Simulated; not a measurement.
Input (FCI/STO-3G):

Input:
```yaml
crystal:
  periodic: [false, false, false]
  atoms:
    - {symbol: O, position_ang: [1.44913498, 0.03865306, -0.14248464]}
    - {symbol: S, position_ang: [0.00196946, 0.00005253, -0.00019365]}
    - {symbol: F, position_ang: [-0.70021681, 1.55096580, -0.06442035]}
    - {symbol: F, position_ang: [-0.59140444, -1.58541747, 0.19141763]}
basis:
  gaussian:
    orbitals: STO-3G
magnetization: {spin_polarized: true, initial_magnetization: 2}
correlation: {method: fci, electrons: outside_noble_gas}
```

Output:

```
WARN dft: RAYON_NUM_THREADS=1 ignored (pool sized by the plan → 1); use --threads N
Functional definition: HF
integrals: 0.00 GiB planned
430 factors; integrals over basis functions are off by at most 5.5e-8 eV
mean field: 0.08 GiB planned
mean field evaluation 1: about -18030.0867 eV, gradient 2.3e1 eV
mean field evaluation 2: about -18030.2667 eV, gradient 2.3e1 eV
mean field evaluation 4: about -18036.0304 eV, gradient 4.4e0 eV
mean field evaluation 8: about -18036.9169 eV, gradient 2.2e-1 eV
mean field evaluation 16: about -18036.0179 eV, gradient 2.9e0 eV
mean field evaluation 32: about -18036.9065 eV, gradient 3.2e-1 eV
mean field -18036.91018261 eV, -662.8442233539 hartree, gradient 1.4e-6 eV, S^2 2.161221; 4 other end points of the search recorded, 0 dependent functions left out
8 core orbitals not correlated
reference -18035.92203745 eV, -662.8079096893 hartree; 14, 12 occupied and 2, 4 virtual orbitals, 430 factors
configuration interaction: 0.04 GiB planned
state -18039.94699803 eV, -662.9558242622 hartree
Total energy: -18039.94699803 eV, -662.9558242622 hartree
```

The determinant is spin-contaminated: <S^2> is 2.16 against 2.00 for a pure state.
